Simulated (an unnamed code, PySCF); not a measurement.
Si(I)2(Me)(OH) (CH4I2OSi), SMILES C[Si](O)(I)I. Atoms are numbered in the order given.

```xyz
9

C      2.0556    -1.5704    -0.2584
Si     0.3120    -0.9432    -0.3693
O     -0.5715    -2.0308    -1.2473
I      0.2651     1.2733    -1.4763
I     -0.6601    -0.6997     1.8970
H      2.0614    -2.5547     0.2353
H      2.6772    -0.8731     0.3213
H      2.4752    -1.6709    -1.2715
H     -1.5077    -1.8421    -1.3912
```

Coordinates come from a B3LYP-D3(BJ)/def2-SVP optimisation. This is a generated structure with no PubChem entry under its InChIKey; it may be hypothetical. The def2 effective core potentials stand for the cores of I; spin–orbit coupling is left out. Other conformers were not sampled.

Two levels are set side by side: PBE-D3(BJ)/def2-SVP (unnamed code) and B3LYP-D3(BJ)/def2-SVP (unnamed code). Each level has its own optimised geometry; the coordinates shown are those of the second. Frequencies come from the Hessian of PySCF at each geometry. Differences are taken from unrounded values.

```csv
quantity,B3LYP-D3(BJ),PBE-D3(BJ),PBE-D3(BJ) minus B3LYP-D3(BJ)
mean bond length (Å),1.592,1.599,0.007
bond C1–Si2 (Å),1.856,1.863,0.007
bond Si2–O3 (Å),1.654,1.668,0.015
bond Si2–I4 (Å),2.478,2.480,0.002
bond Si2–I5 (Å),2.478,2.480,0.002
bond C1–H6 (Å),1.101,1.108,0.007
bond C1–H7 (Å),1.099,1.107,0.007
bond C1–H8 (Å),1.101,1.108,0.007
bond O3–H9 (Å),0.966,0.975,0.009
highest harmonic wavenumber (cm⁻¹),3861,3749,-112
mean harmonic wavenumber (cm⁻¹),1112,1084,-28
zero-point energy (kcal/mol),33.38,32.53,-0.85
```

GGA bonds tend to be longer and softer than those of functionals with exact exchange. Differences between two approximate levels are no errors against the true value.
